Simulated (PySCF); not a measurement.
BrSi, charge +1, singlet, geometry from GFN2-xTB (a state made from the parent by changing its charge); PBE/def2-SVP (PySCF).

PySCF was given this input:
```python
from pyscf import gto, scf, dft

mol = gto.Mole()
mol.atom = '''
    Si   -0.00000000   -0.00000000   -1.52906762
    Br    0.00000000    0.00000000    0.61162705
'''
mol.basis = 'def2-svp'
mol.charge = 1
mol.verbose = 4
mol.build()

mf = dft.RKS(mol)
mf.xc = 'pbe'
mf.grids.radi_method = dft.radi.gauss_chebyshev
mf.kernel()
```

Question: Predict the main parts of the log of this PySCF run.

Answer: 
```
PySCF version 2.14.0

[INPUT] verbose = 4
[INPUT] num. atoms = 2
[INPUT] num. electrons = 48
[INPUT] charge = 1
[INPUT] spin (= nelec alpha-beta = 2S) = 0
[INPUT] symmetry False subgroup None
[INPUT] Mole.unit = angstrom
[INPUT] Symbol           X                Y                Z      unit          X                Y                Z       unit  Magmom
[INPUT]  1 Si     0.000000000000   0.000000000000  -1.529067620000 AA    0.000000000000   0.000000000000  -2.889519027741 Bohr   0.0
[INPUT]  2 Br     0.000000000000   0.000000000000   0.611627050000 AA    0.000000000000   0.000000000000   1.155807614876 Bohr   0.0

nuclear repulsion = 121.127425122612
number of shells = 20
number of NR pGTOs = 110
number of NR cGTOs = 50
basis = def2-svp
ecp = {}

******** <class 'pyscf.dft.rks.RKS'> ********
method = RKS
initial guess = minao
damping factor = 0
level_shift factor = 0
DIIS = <class 'pyscf.scf.diis.CDIIS'>
diis_start_cycle = 1
diis_space = 8
diis_damp = 0
SCF conv_tol = 1e-09
SCF conv_tol_grad = None
SCF max_cycles = 50
direct_scf = True
direct_scf_tol = 1e-13
XC library pyscf.dft.libxc version 7.1.2
    S. Lehtola, C. Steigemann, M. J. T. Oliveira, and M. A. L. Marques,  SoftwareX 7, 1–5 (2018)
XC functionals = pbe
    J. P. Perdew, K. Burke, and M. Ernzerhof,  Phys. Rev. Lett. 77, 3865 (1996)
    J. P. Perdew, K. Burke, and M. Ernzerhof,  Phys. Rev. Lett. 78, 1396 (1997)
    J. P. Perdew, K. Burke, and M. Ernzerhof,  Phys. Rev. Lett. 77, 3865 (1996)
    J. P. Perdew, K. Burke, and M. Ernzerhof,  Phys. Rev. Lett. 78, 1396 (1997)
radial grids: Gauss-Chebyshev [JCP 108, 3226 (1998); DOI:10.1063/1.475719) radial grids
becke partition: Becke, JCP 88, 2547 (1988); DOI:10.1063/1.454033
pruning grids: <function nwchem_prune>
grids dens level: 3
symmetrized grids: False
atomic radii adjust function: <function treutler_atomic_radii_adjust>
small_rho_cutoff = 0
Set gradient conv threshold to 3.16228e-05
Initial guess from minao.
tot grids = 38888
init E= -2861.73481816711
  HOMO = -0.281201948913405  LUMO = -0.125157809211184  gap/eV = 4.24618
cycle= 1 E= -2862.37118246539  delta_E= -0.636  |g|= 0.309  |ddm|= 1.51
  HOMO = -0.537920980414578  LUMO = -0.422718954893639  gap/eV = 3.13481
cycle= 2 E= -2861.90993100432  delta_E= 0.461  |g|= 1.15  |ddm|= 1.86
  HOMO = -0.554018823500398  LUMO = -0.400218971841838  gap/eV = 4.18511
cycle= 3 E= -2862.40945769997  delta_E= -0.5  |g|= 0.151  |ddm|= 1.28
  HOMO = -0.536969256401469  LUMO = -0.385011082668327  gap/eV = 4.13499
cycle= 4 E= -2862.41241084982  delta_E= -0.00295  |g|= 0.0303  |ddm|= 0.18
  HOMO = -0.533778090585096  LUMO = -0.381892422696537  gap/eV = 4.13302
cycle= 5 E= -2862.41264421021  delta_E= -0.000233  |g|= 0.00539  |ddm|= 0.0363
  HOMO = -0.533837068840691  LUMO = -0.381746355348055  gap/eV = 4.13860
cycle= 6 E= -2862.412655964  delta_E= -1.18e-05  |g|= 0.000737  |ddm|= 0.00711
  HOMO = -0.533796112171841  LUMO = -0.381705886273307  gap/eV = 4.13859
cycle= 7 E= -2862.41265611499  delta_E= -1.51e-07  |g|= 0.00021  |ddm|= 0.0011
  HOMO = -0.533761664095516  LUMO = -0.381672585556552  gap/eV = 4.13855
cycle= 8 E= -2862.41265613232  delta_E= -1.73e-08  |g|= 1.4e-05  |ddm|= 0.000381
  HOMO = -0.533762148112351  LUMO = -0.381673620443721  gap/eV = 4.13854
cycle= 9 E= -2862.4126561324  delta_E= -8.55e-11  |g|= 1.82e-06  |ddm|= 2.35e-05
  HOMO = -0.533762399371027  LUMO = -0.38167391583946  gap/eV = 4.13854
Extra cycle  E= -2862.4126561324  delta_E= 1.82e-12  |g|= 4.55e-06  |ddm|= 1.07e-05
converged SCF energy = -2862.4126561324
```
